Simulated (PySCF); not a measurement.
Al(All)(Me)(OH) (C4H9AlO), SMILES C=C[CH2][Al]([CH3])[OH].

Coordinates come from a PBE0-D3(BJ)/def2-SVP optimisation. One conformer was computed; it need not be the lowest.

Two levels are set side by side: TDA-PBE/def2-SVPD (PySCF) and TDA-M06-2X/def2-SVPD (PySCF). Vertical, same geometry. The lowest singlet is HOMO→LUMO+1 63 %, HOMO→LUMO 35 % with PBE and HOMO→LUMO 85 % with the other functional; states are paired by order. Differences are taken from unrounded values.

```csv
quantity,TDA-M06-2X,TDA-PBE,TDA-PBE minus TDA-M06-2X
lowest singlet excitation (eV),5.57,4.84,-0.72
lowest triplet excitation (TDA) (eV),4.06,3.74,-0.33
first bright state (f over 0.05) (eV),5.57,5.44,-0.13
its oscillator strength,0.10,0.07,-0.03
```

A lower first singlet is the usual sign of a functional without exact exchange. Differences between two approximate levels are no errors against the true value.

Rough cost on one machine, each run with all the roots and properties that it gave: TDA-M06-2X against TDA-PBE about 8 times.
